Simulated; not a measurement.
Values are calculated unless marked as measured or tabulated.
All-electron atom: the dubnium ion Db4+ in [Hg] 5f14 6p4 6d1 7p2 (not the ground configuration).

Code: a radial shooting solver on a logarithmic mesh with Libxc functionals. Model: Dirac Kohn-Sham, LDA (Slater exchange, Perdew-Wang correlation), spin-unpolarised, spherical densities, finite nucleus; open shells are shared between the two j in proportion to 2j + 1; Fermi nuclear charge, rms radius 5.96 fm (estimated from 0.836 A^(1/3) + 0.57 fm).

Energy parts (eV):
part                       energy
total                 -1080105.12
kinetic                1443944.18
electron-nucleus      -2896235.83
Hartree                 388402.43
exchange-correlation    -16215.90

Orbitals (lengths in bohr, moments of r in powers of bohr; r(max) is where P^2 peaks):
orbital      occ.  eigenvalue (eV)       <r^4>    r(max)      <r^2>
1s1/2           2        -161017.0   9.365e-08  0.006224  0.0001761
2s1/2           2        -31769.99  0.00001176   0.03913   0.002531
2p1/2           2        -30858.94   6.352e-06   0.02655   0.001675
2p3/2           4        -23295.31  0.00001576   0.03735   0.002825
3s1/2           2        -8386.099   0.0004191    0.1116    0.01654
3p1/2           2        -7950.441   0.0003438    0.1022    0.01458
3p3/2           4        -6149.060   0.0006630    0.1233    0.02057
3d3/2           4        -5462.351   0.0004049   0.09368    0.01517
3d5/2           6        -5130.494   0.0004823   0.09903    0.01671
4s1/2           2        -2337.066    0.008021    0.2472    0.07487
4p1/2           2        -2129.335    0.007852    0.2417    0.07323
4p3/2           4        -1629.527     0.01395    0.2811    0.09816
4d3/2           4        -1302.618     0.01358    0.2672    0.09440
4d5/2           6        -1216.742     0.01571    0.2778     0.1018
4f5/2           6        -785.7322     0.01374    0.2293    0.08964
4f7/2           8        -761.2009     0.01471    0.2339    0.09295
5s1/2           2        -601.4154      0.1238    0.4973     0.2980
5p1/2           2        -512.2866      0.1391    0.5046     0.3134
5p3/2           4        -376.3474      0.2508    0.5814     0.4204
5d3/2           4        -246.0246      0.3617    0.6087     0.4934
5d5/2           6        -226.2125      0.4260    0.6320     0.5350
6s1/2           2        -136.1603       2.529     1.020      1.340
6p1/2     1.33333        -107.0376       3.567     1.086      1.576
6p3/2     2.66667         -82.0597       6.989     1.280      2.208
5f5/2           6         -78.5004       1.401    0.7147     0.8873
5f7/2           8         -75.0508       1.558    0.7296     0.9337
6d3/2         0.4         -48.0939       19.05     1.559      3.563
6d5/2         0.6         -45.7416       22.46     1.629      3.877
7p1/2    0.666667         -35.7798       85.20     2.492      7.852
7p3/2     1.33333         -30.6485       142.2     2.884      10.20

The highest occupied level is 7p3/2 at -30.648 eV. The density falls to 0.001 e/bohr^3 at r = 4.33 bohr. The electron density at the nucleus is 1.869e+07 e/bohr^3.

Time and hardware: the calculation behind this needed 0.24 s on one thread (processor not recorded).
